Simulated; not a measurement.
All values below come from PBE0-D3(BJ)/def2-SVP // PBE-D3(BJ)/def2-SVP. All species are isolated molecules in the gas phase. One relaxed conformer stands for a flexible species; it need not be the lowest.  In the def2 sets, heavy atoms carry core potentials.

Reference species: football cage [(HSn)11(allylSn)O14(OH)6]2+, six-coordinate site (charge +2, multiplicity 1).

HOMO–LUMO gap: 4.26 eV
vertical electron affinity (Delta-SCF): 6.44 eV
HOMO: -11.71 eV
LUMO: -7.45 eV

Changed species: football cage [(HSn)11(vinylSn)O14(OH)6]2+, six-coordinate site (Y = vinyl; the reference has Y = allyl).

### Question
What does the change do to the HOMO–LUMO gap, vertical electron affinity (Delta-SCF), HOMO and LUMO?

### Answer
the HOMO–LUMO gap increases by 1.14 eV, to 5.40 eV; the vertical electron affinity (Delta-SCF) stays essentially unchanged; the HOMO decreases by 1.15 eV, to -12.86 eV; the LUMO hardly moves.
